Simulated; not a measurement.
The first iterations of a band of C$_{3}$H$_{2}$Se (6 atoms, charge 0, multiplicity 1).

These are results of UKS B3LYP-D4/def2-SVP, not measurements.

| Property | Result |
| --- | --- |
| movable images | 9 |
| climbing image | yes |
| spring | 5.0 eV/Å² |
| optimiser | quadratic models (default) |
| start path | through a guess of the saddle point |
| force threshold | 0.05 eV/Å |
| iteration limit | 52 |
| end points | relaxed |

Image 0:

```xyz
6
Properties=species:S:1:pos:R:3
C 0.381 1.299 -0.830
C 0.130 0.309 -0.166
C -0.141 -0.831 0.613
Se -1.555 -1.890 0.410
H 0.589 2.170 -1.424
H 0.596 -1.057 1.398
```

Image 10:

```xyz
6
Properties=species:S:1:pos:R:3
C 0.317 1.531 -1.084
C 0.286 0.591 -0.288
C 0.391 -0.399 0.660
Se -0.943 -1.635 0.675
H 0.365 2.358 -1.767
H -0.416 -2.446 1.803
```

| iteration | highest image above the first end (eV) | largest band force component (eV/Å) |
| --- | --- | --- |
| 1 | 3.724 | 2.868 |
| 2 | 3.106 | 1.529 |
| 3 | 3.217 | 2.012 |
| 4 | 3.199 | 0.593 |
| 5 | 3.187 | 0.225 |

Task: Does the band converge within its limit, and where does its top end?

Result: The forces met the threshold. It ended after 17 iterations with the highest image 3.183 eV above the first end. A vibrational analysis at the climbing image gives one clearly imaginary mode, 1725i cm⁻¹: a first-order saddle point.

The run took 4.4 min on 2 threads of Intel(R) Xeon(R) 6975P-C (Granite Rapids), with other jobs on the host, peak memory 0.3 GiB.
